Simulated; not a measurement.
Reaction (formal exchange of groups at a C–B bond): `CB/C=C/O` + acetaldehyde → `CC(=O)/C=C\O` + `BC`

Isolated molecules relaxed with PBE0-D4/def2-TZVP; ΔE leaves out vibrations. CBS: MP2 limit from def2 TZ/QZ plus the TZ coupled-cluster correction, frozen cores. This one scheme is used for every species. Double bonds are as drawn, so ΔE can hold a change between cis and trans. Each species was taken in one conformer, which may not be the lowest.

| species | CCSD(T)/CBS(def2) energy (Eh) |
| --- | --- |
| `CB/C=C/O` | -218.32002 |
| `CC=O` | -153.66816 |
| `CC(=O)/C=C\O` | -306.15546 |
| `BC` | -65.83255 |

Question: Work out ΔE.

Answer: ΔE = (-306.15546) + (-65.83255) − (-218.32002) − (-153.66816) = 0.00017 Eh = +0.1 kcal/mol.

Largest T1 diagnostic among the species: 0.017.

Leaving LDA and LC-ωPBE aside and taking each functional with its dispersion term where it has one, the values, not all of them listed here, spread over 2.9 kcal/mol, from r2SCAN-D4 to BHLYP-D4. LDA lies −5.1 kcal/mol from PBE without D4. In def2-TZVPP, CCSD(T) changes the Hartree–Fock value by −3.2 kcal/mol (the triples alone add −1.3 kcal/mol) and MP2 changes it by −4.1 kcal/mol.

Wall times of runs on species here (7 to 12 atoms): LC-wPBE/def2-TZVPP single point (4 runs), 0.8 to 1.5 s each; PBE0-D4/def2-TZVP vibrational analysis (4 runs), 21 to 72 s each. They ran on 2 to 4 threads of various AMD EPYC, Arm Neoverse and Intel Xeon processors (where recorded). Some hosts were shared, and the program was a development build.
